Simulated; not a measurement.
Values are calculated unless marked as measured or tabulated.
Q: The mean radii <r> (bohr) of the occupied orbitals of an atom or ion are listed with their occupations. Level of theory: scalar-relativistic Kohn-Sham, LDA (Slater exchange, VWN5 correlation), spin-polarised, spherical densities, finite nucleus; Fermi nuclear charge, rms radius of each element as measured or else 0.836 A^(1/3) + 0.57 fm (a radial shooting solver on a logarithmic mesh with Libxc functionals).

orbital  occ.      <r>
1s up       1  0.01201
1s down     1  0.01201
2s up       1  0.05035
2s down     1  0.05035
2p up       3  0.04812
2p down     3  0.04812
3s up       1   0.1302
3s down     1   0.1302
3p up       3   0.1364
3p down     3   0.1364
3d up       5   0.1247
3d down     5   0.1247
4s up       1   0.2796
4s down     1   0.2796
4p up       3   0.3049
4p down     3   0.3049
4d up       5   0.3151
4d down     5   0.3150
4f up       7   0.3047
4f down     7   0.3047
5s up       1   0.5666
5s down     1   0.5663
5p up       3   0.6432
5p down     3   0.6428
5d up       5   0.7434
5d down     5   0.7431
6s up       1    1.251
6s down     1    1.253
6p up       3    1.605
6p down     3    1.607
5f up       7    1.115
5f down     5    1.121
7s up       1    3.432

Name the element and its charge. Open shells, if any, are filled with parallel spins first.

A: Z = 100, fermium, charge +1: Fm+ in [Rn] 5f12 7s1. The 1s radius gives Z: for a bare nucleus <r> = (2 gamma + 1)/(2Z) with gamma = sqrt(1 - (Z/c)^2), 0.01184 bohr for Z = 100, and screening makes it slightly larger (0.01201 here). The occupations add up to 99, and the charge is Z minus that.

Cost: the calculation behind this took 0.36 s (wall time) on one thread (processor not recorded).
